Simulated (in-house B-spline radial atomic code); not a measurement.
Inner levels of rutherfordium as electrons are removed. A shift is the extra binding of the orbital against the neutral atom ([Rn] 5f14 6d3/2(2) 7s2). The density at the nucleus is averaged over the nuclear charge. Computed with a B-spline radial code for spherical atoms: Dirac-Hartree-Fock, jj configuration that fills j = l - 1/2 first, finite nuclei.

A number in brackets counts the electrons of a j subshell.

| ion | configuration | shift of 3p3/2 (eV) | shift of 3s1/2 (eV) | shift of 4f7/2 (eV) | radius of 3p3/2 (bohr) | radius of 3s1/2 (bohr) | radius of 4f7/2 (bohr) | Σ<r²> (bohr²) | change of density at nucleus (bohr⁻³) |
| --- | --- | --- | --- | --- | --- | --- | --- | --- | --- |
| Rf | [Rn] 5f14 6d3/2(2) 7s2 | 0 | 0 | 0 | 0.13438 | 0.12132 | 0.28716 | 88.766 | - |
| Rf+ | [Rn] 5f14 6d3/2(1) 7s2 | 8.7585 | 8.7656 | 8.7546 | 0.13438 | 0.12132 | 0.28716 | 72.458 | 254 |
| Rf2+ | [Rn] 5f14 7s2 | 19.4 | 19.416 | 19.384 | 0.13438 | 0.12132 | 0.28716 | 62.197 | 552.4 |
| Rf3+ | [Rn] 5f14 7s1 | 28.885 | 28.886 | 28.863 | 0.13438 | 0.12132 | 0.28716 | 51.464 | 49.3 |
| Rf4+ | [Rn] 5f14 | 39.139 | 39.12 | 39.109 | 0.13438 | 0.12132 | 0.28716 | 42.493 | -607.1 |
| Rf5+ | [Rn] 5f5/2(6) 5f7/2(7) | ? | ? | ? | ? | ? | ? | ? | ? |
| Rf6+ | [Rn] 5f5/2(6) 5f7/2(6) | ? | ? | ? | ? | ? | ? | ? | ? |
| Rf7+ | [Rn] 5f5/2(6) 5f7/2(5) | 107.52 | 107.67 | 106.57 | 0.13438 | 0.12132 | 0.28732 | 35.405 | 735.5 |
| Rf8+ | [Rn] 5f5/2(6) 5f7/2(4) | 132.94 | 133.16 | 131.51 | 0.13438 | 0.12132 | 0.28727 | 33.507 | 1262 |
| Rf9+ | [Rn] 5f5/2(6) 5f7/2(3) | 159.55 | 159.85 | 157.56 | 0.13438 | 0.12132 | 0.28722 | 31.771 | 1823.5 |
| Rf10+ | [Rn] 5f5/2(6) 5f7/2(2) | 187.3 | 187.7 | 184.67 | 0.13438 | 0.12132 | 0.28714 | 30.17 | 2419.6 |
| Rf11+ | [Rn] 5f5/2(6) 5f7/2(1) | ? | ? | ? | ? | ? | ? | ? | ? |
| Rf12+ | [Rn] 5f5/2(6) | 246.1 | 246.72 | 241.87 | 0.13437 | 0.12132 | 0.28694 | 27.302 | 3710.1 |

Q: Fill in the row of Rf5+.

A: shift of 3p3/2 (eV): 60.533; shift of 3s1/2 (eV): 60.559; shift of 4f7/2 (eV): 60.269; radius of 3p3/2 (bohr): 0.13438; radius of 3s1/2 (bohr): 0.12132; radius of 4f7/2 (bohr): 0.28735; Σ<r²> (bohr²): 39.837; change of density at nucleus (bohr⁻³): -202.1.

Q: Fill in the row of Rf6+.

A: shift of 3p3/2 (eV): 83.361; shift of 3s1/2 (eV): 83.442; shift of 4f7/2 (eV): 82.791; radius of 3p3/2 (bohr): 0.13438; radius of 3s1/2 (bohr): 0.12132; radius of 4f7/2 (bohr): 0.28734; Σ<r²> (bohr²): 37.498; change of density at nucleus (bohr⁻³): 246.7.

Q: Fill in the row of Rf11+.

A: shift of 3p3/2 (eV): 216.16; shift of 3s1/2 (eV): 216.67; shift of 4f7/2 (eV): 212.78; radius of 3p3/2 (bohr): 0.13437; radius of 3s1/2 (bohr): 0.12132; radius of 4f7/2 (bohr): 0.28705; Σ<r²> (bohr²): 28.686; change of density at nucleus (bohr⁻³): 3048.7.

Run times: 13 timed runs behind this needed 1.1 to 3.3 s of wall time each (median 1.8 s), on one thread (processor not recorded).
